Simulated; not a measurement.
Values are calculated unless marked as measured or tabulated.
All-electron atom: Pa7+ in [Hg] 6p4.

Code: a radial shooting solver on a logarithmic mesh with Libxc functionals. Model: Dirac Kohn-Sham, exchange-only PBE, spin-unpolarised, spherical densities, finite nucleus; open shells fill j = l - 1/2 first; Fermi nuclear charge, rms radius 5.6995 fm.

Energy parts (hartree):
part                   energy
total             -27271.0580
kinetic            33171.0256
electron-nucleus  -69909.9711
Hartree             9928.3667
exchange            -460.4792

Orbitals (lengths in bohr, moments of r in powers of bohr; r(90%) holds 90 % of the orbital's charge):
| orbital | occ. | eigenvalue (hartree) | r(90%) | <r^2> |
|---|---|---|---|---|
| 1s1/2 | 2 | -4142.220 | 0.0257 | 0.0002703 |
| 2s1/2 | 2 | -773.0143 | 0.0909 | 0.003988 |
| 2p1/2 | 2 | -745.9581 | 0.0788 | 0.002751 |
| 2p3/2 | 4 | -612.7406 | 0.0922 | 0.003918 |
| 3s1/2 | 2 | -196.7282 | 0.221 | 0.02579 |
| 3p1/2 | 2 | -184.2704 | 0.213 | 0.02317 |
| 3p3/2 | 4 | -153.6684 | 0.238 | 0.02931 |
| 3d3/2 | 4 | -133.5901 | 0.213 | 0.02203 |
| 3d5/2 | 6 | -127.3432 | 0.220 | 0.02367 |
| 4s1/2 | 2 | -52.06083 | 0.467 | 0.1200 |
| 4p1/2 | 2 | -46.43717 | 0.470 | 0.1198 |
| 4p3/2 | 4 | -38.50065 | 0.521 | 0.1476 |
| 4d3/2 | 4 | -29.44777 | 0.530 | 0.1476 |
| 4d5/2 | 6 | -27.98292 | 0.546 | 0.1565 |
| 4f5/2 | 6 | -16.09897 | 0.558 | 0.1515 |
| 4f7/2 | 8 | -15.72105 | 0.566 | 0.1560 |
| 5s1/2 | 2 | -13.85088 | 0.962 | 0.5190 |
| 5p1/2 | 2 | -11.67834 | 1.01 | 0.5646 |
| 5p3/2 | 4 | -9.81395 | 1.12 | 0.6937 |
| 5d3/2 | 4 | -6.60263 | 1.28 | 0.8753 |
| 5d5/2 | 6 | -6.32166 | 1.31 | 0.9281 |
| 6s1/2 | 2 | -4.45567 | 2.00 | 2.253 |
| 6p1/2 | 2 | -3.75864 | 2.17 | 2.651 |
| 6p3/2 | 2 | -3.35743 | 2.39 | 3.204 |

The highest occupied level is 6p3/2 at -91.360 eV. The electron density at the nucleus is 5.724e+06 e/bohr^3. Summed over all electrons, <r^2> = 35.46 bohr^2, which gives a Langevin (diamagnetic) susceptibility term of -28.1 x 10^-6 cm^3/mol. For comparison, the ionisation energy in NIST's Atomic Spectra Database is 99 eV (theoretical). In exact Kohn-Sham theory the highest level is minus the ionisation energy, but local and semilocal functionals leave it too shallow, through self-interaction and a potential that decays too fast; potentials with the right tail come closer. The density falls to 0.001 e/bohr^3 at r = 3.09 bohr.

Beside tabulated values, note that spin-unpolarised runs miss the spin-polarisation part of the exchange energy of open shells.

Time and hardware: the run behind this took 0.18 s (wall time) on one thread (processor not recorded).
